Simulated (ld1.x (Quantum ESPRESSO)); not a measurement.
nitrogen: ultrasoft pseudisation with LDA (PZ), non-relativistic reference atom.

ld1.x (Quantum ESPRESSO) 7.5 input, shortened:

```
&input
   title='N', zed=7., rel=0, dft='PZ', iswitch=3,
   config='[He] 2s2 2p3 3d-2'
 /
 &inputp
   pseudotype=3, tm=.true., lloc=-1, rcloc=1.00,
   nlcc=.true., new_core_ps=.true., rcore=1.15,
   which_augfun='PSQ', rmatch_augfun_nc=.true.
 /
6
2S  1  0   2.00   0.00  1.00  1.20  0.0
2S  1  0   0.00   0.10  1.00  1.20  0.0
2P  2  1   3.00   0.00  1.10  1.50  0.0
2P  2  1   0.00  -0.10  1.10  1.50  0.0
3D  3  2  -2.00   0.15  1.30  1.45  0.0
3D  3  2  -2.00   1.30  1.30  1.45  0.0
 &test
   configts(1)='2s2 2p3'
 /
```

All-electron outer shells of the reference configuration (LDA (PZ), non-relativistic, ld1.x):

| shell | level (eV) | outermost node (bohr) | outermost maximum (bohr) |
| --- | --- | --- | --- |
| 2s | -18.40 | 0.32 | 1.02 |
| 2p | -7.25 | – | 0.97 |

Q: Is the overlap operator S = 1 + Σ q|β⟩⟨β| positive definite (Bessel basis up to 400 Ry)?

A: No: its lowest eigenvalue is -1.613, in the d channel, so the generalised eigenproblem breaks down once the basis is large enough.

Q: Tests: 2s2 2p2; 2s2 2p1; 2s2 2p0; 2s2 2p3.3; 2s1 2p4; 2s1 2p3; 2s2 2p2.5. Which has the largest error in its energy relative to the reference configuration, and how large is it?

A: 2s2 2p0, with +250 meV (all-electron minus pseudo) on +89.88 eV.

The ghost test of this file was not conclusive. Its overlap operator is not positive definite in a basis up to 400 Ry (lowest eigenvalue d -1.61), so the file is unfit for use: the generalised eigenproblem breaks down once the basis is large enough, and its test numbers describe a broken file.

The run behind this took 1 s on one thread (processor not recorded).
